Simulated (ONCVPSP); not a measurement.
**Dy (Z = 66): ONCV pseudisation with PBE, scalar-relativistic reference atom.**

Input for ONCVPSP 4.0.1:

```
# ATOM AND REFERENCE CONFIGURATION
# atsym  z   nc   nv     iexc    psfile
  Dy 66.00   10    3        4      upf
#
#   n    l    f
    1    0    2.00
    2    0    2.00
    2    1    6.00
    3    0    2.00
    3    1    6.00
    3    2   10.00
    4    0    2.00
    4    1    6.00
    4    2   10.00
    5    0    2.00
    4    3   10.00
    5    1    6.00
    6    0    2.00
#
# PSEUDOPOTENTIAL AND OPTIMIZATION
# lmax
    3
#
#   l,   rc,      ep,       ncon, nbas, qcut
    0    2.65    0.00    4    9    2.40
    1    1.70    0.00    4    7    4.60
    2    2.75    0.46    3    8    3.80
    3    1.25    0.00    4    9   13.60
#
# LOCAL POTENTIAL
# lloc, lpopt,  rc(5),   dvloc0
    4    3    1.05    0.00
#
# VANDERBILT-KLEINMAN-BYLANDER PROJECTORs
# l, nproj, debl
    0    2    2.50
    1    2    2.20
    2    1    0.80
    3    2    3.80
#
# MODEL CORE CHARGE
# icmod, fcfact, rcfact
    2    0.50    0.70
#
# LOG DERIVATIVE ANALYSIS
# epsh1, epsh2, depsh
   -2.00    5.00    0.02
#
# OUTPUT GRID
# rlmax, drl
    6.00    0.01
#
# TEST CONFIGURATIONS
# ncnf
    4
# nvcnf
#   n    l    f
    3
    4    3   10.00
    5    1    6.00
    6    0    1.00
#
    3
    4    3   10.00
    5    1    6.00
    6    0    0.00
#
    3
    4    3    9.00
    5    1    6.00
    6    0    0.00
#
    3
    4    3   10.00
    5    1    5.00
    6    0    2.00
#
```

Command:

```bash
oncvpsp.x < Dy.dat > Dy.out
```

Output (shortened: citation, most of the input echo, consistency checks and plot data are left out):

```
ONCVPSP  (Optimized Norm-Conservinng Vanderbilt PSeudopotential)
scalar-relativistic version 4.0.1

sratom123: lschfb convergence ERROR n,l,iter=   4   3   4
```

The run stopped because the all-electron bound-state solver failed for one shell.

The run took about 0.06 s on one core of a shared server CPU.
